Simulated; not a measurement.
Results of a calculation; reference values are marked as such.
Fe I, 26 electrons, occupied as [Ne] 3s2 3p4 3d6 4s2 5s2 (not the ground configuration).

Level of theory: Dirac Kohn-Sham, SOGGA, spin-unpolarised, spherical densities, point nucleus; open shells are shared between the two j in proportion to 2j + 1 (a radial shooting solver on a logarithmic mesh with Libxc functionals).

Energy parts (eV):
total: -34447.467
kinetic: 34927.549
electron-nucleus: -81924.066
Hartree: 13990.641
exchange-correlation: -1441.590

Orbitals (lengths in bohr, moments of r in powers of bohr):
orbital,occ.,eigenvalue (eV),<r^2>,<r^4>
1s1/2,2,-7024.521,0.004600,0.00005441
2s1/2,2,-847.9735,0.08405,0.01234
2p1/2,2,-736.0874,0.06694,0.009143
2p3/2,4,-723.5743,0.06856,0.009548
3s1/2,2,-118.8998,0.7289,0.8482
3p1/2,1.33333,-85.6912,0.7990,1.090
3p3/2,2.66667,-84.0503,0.8151,1.134
3d3/2,2.4,-30.3446,1.107,2.730
3d5/2,3.6,-30.1496,1.115,2.766
4s1/2,2,-15.2819,6.088,58.03
4p1/2,0,-8.6412,8.880,132.1
4p3/2,0,-8.4885,9.055,137.4
5s1/2,2,-2.4796,43.83,2780
4d3/2,0,-1.4119,36.00,2274
4d5/2,0,-1.4064,36.14,2291

The highest occupied level is 5s1/2 at -2.480 eV. The configuration is held as typed, so some empty levels lie below it. Summed over all electrons, <r^2> = 111.8 bohr^2, which gives a Langevin (diamagnetic) susceptibility term of -88.5 x 10^-6 cm^3/mol. The density falls to 0.001 e/bohr^3 at r = 5.94 bohr.

The run behind this took 0.19 s on one thread (processor not recorded).
